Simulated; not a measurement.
Start from `O=C[NH][SbH2]` and change one atom or group to get `NBNC=O`.

PBE0-D4/def2-TZVP geometries, multiplicity 1. Each molecule was computed in one conformer, which needn't be the lowest.

Elements past krypton have def2 core potentials.

| property | `O=C[NH][SbH2]` |
| --- | --- |
| size of the dipole moment (PBE/def2-TZVPP) / D | 2.88 |
| ideal-gas entropy at 298 K and 1 bar (rigid rotor, harmonic PBE0-D4/def2-TZVP) / J/(mol·K) | 325 |
| HOMO energy (PBE/def2-TZVPP) / eV | -6.02 |
| zero-point energy (PBE0-D4/def2-TZVP) / kJ/mol | 129.7 |
| HOMO energy (B3LYP/def2-TZVPP) / eV | -7.07 |
| LUMO energy (PBE0/def2-TZVPP) / eV | -0.92 |

Q: What does the change do to each property? (Best estimate.)

A: the program gave:
```tsv
property	`NBNC=O`	shift
size of the dipole moment (PBE/def2-TZVPP) / D	4.93	2.05
ideal-gas entropy at 298 K and 1 bar (rigid rotor, harmonic PBE0-D4/def2-TZVP) / J/(mol·K)	312	-13
HOMO energy (PBE/def2-TZVPP) / eV	-5.84	0.18
zero-point energy (PBE0-D4/def2-TZVP) / kJ/mol	203.8	74.1
HOMO energy (B3LYP/def2-TZVPP) / eV	-7.25	-0.18
LUMO energy (PBE0/def2-TZVPP) / eV	-0.16	0.76
```

With PBE0 the HOMO falls by 0.25 eV and the LUMO rises by 0.76 eV, so the gap widens by about 1.01 eV. PBE moves the HOMO by 0.18 eV and ωB97M-V by -0.56 eV. The zero-point energy changes by 74.1 kJ/mol with +6 modes. Dipoles are sizes alone; their direction can turn.

B3LYP here is the variant with VWN-RPA as its local correlation; programs differ in this.

Spin–orbit coupling is left out; it splits and shifts lone-pair levels of the heavy atoms by tenths of an eV.

Positive LUMOs are unbound, so they and the gaps depend on the basis.

Wall-clock times of runs on species here (8 to 10 atoms): PBE0-D4/def2-TZVPP single point (2 runs), 2.8 to 5.5 s each; B97M-V/def2-TZVPP single point (2 runs), 9.5 to 20 s each; wB97M-V/def2-TZVPP single point (2 runs), 12 to 24 s each; PBE0-D4/def2-TZVP relaxation (2 runs), 33 to 46 s each; PBE0-D4/def2-TZVP vibrational analysis (2 runs), 1.9 to 4.6 min each. They ran on 2 threads of Arm Neoverse N1 or Arm Neoverse V2. The hosts were shared with other jobs. The program was a development build.
